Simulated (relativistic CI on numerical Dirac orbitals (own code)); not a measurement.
**One change at a time: Rg⁷²⁺**

Base calculation: Dirac-Coulomb-Breit CI, orbitals from a KLI potential per configuration, model QED, unscaled Slater integrals.

Configurations in the expansion (outside the closed core [Ar] 3d10): 4s²4p⁶4d³, 4s²4p⁶4d²4f, 4s²4p⁵4d⁴, 4s²4p⁵4d³4f, 4s4p⁶4d⁴, 4s4p⁶4d³4f, 4s²4p⁶4d4f5s, 4s²4p⁶4d²5s, 4s²4p⁶4d²5p, 4s²4p⁵4d³5s, 4s²4p⁶4d²5f, 4s²4p⁶4d5s5p, 4s4p⁶4d²4f5s, 4p⁶4d⁴4f, 4s²4p⁶4d²6s, 4s²4p⁶4d²6p, 4s²4p⁶4d²6f, 4s²4p⁶4d²7p, 4s²4p⁶4d4f², 4s²4p⁶4f³, 4s²4p⁵4d4f³, 4s4p⁶4d4f³, 4s²4p⁶4f²5s, 4p⁶4d⁵, 4p⁵4d⁶, 4p⁵4d⁵4f, 4s²4p⁶4d5s², 4s²4p⁶4f5s², 4s²4p⁵4d4f5s², 4s4p⁶4d4f5s². Double excitations out of closed p, d and f shells are left out; levels of such configurations are missing from the list, as are those of other unlisted configurations, and high levels can miss mixing partners. These lack a partner that the ground configuration has and come out too high: 4s²4p⁶4d²5p, 4s²4p⁵4d³5s, 4s²4p⁶4d²5f, 4s²4p⁶4d²6s, 4s²4p⁶4d²6p.

The lowest level and the first level of each name with at least 55 % of one term (blank where a level has no safe partner in the second run):

```
             Level  Base (eV)  Shift (eV)
   4s²4p⁶4d³ ²D3/2      0.000       0.000
   4s²4p⁶4d³ ⁴F5/2    146.317      -0.269
   4s²4p⁶4d³ ⁴F7/2    298.820      -0.539
  4s²4p⁶4d³ ²H11/2    309.301      -0.539
   4s²4p⁶4d³ ²F7/2    315.422      -0.538
4s²4p⁶4d²4f ⁴I°9/2    502.959      +0.237
 4s²4p⁵4d⁴ ²K°15/2    615.447      +1.283
```

At this charge energies of transitions that change n are usually good to better than 1 %, and those within a shell (Δn = 0) to a few per cent.

Q: One thing was changed in a second run, which moved the levels as shown. Which?
A. only the first 3 configurations
B. configuration mixing switched off
C. QED terms removed
D. Breit term removed

A: C. QED terms removed. QED shifts follow the density of s (and p1/2) electrons at the nucleus, so configurations move by their count of such electrons; where none moves, the smaller shifts of p3/2 electrons and of j = l + 1/2 against j = l − 1/2 set the pattern.

LS names give the leading component of a level, which can be under half, so a name can repeat, a term be missing and a line seem to break the LS rules.

Cost: of two timed runs behind this, the shorter took 22 s of wall time and the longer 25 s, on one thread of Arm Neoverse N1. The hosts were shared with other jobs, which can slow a run.
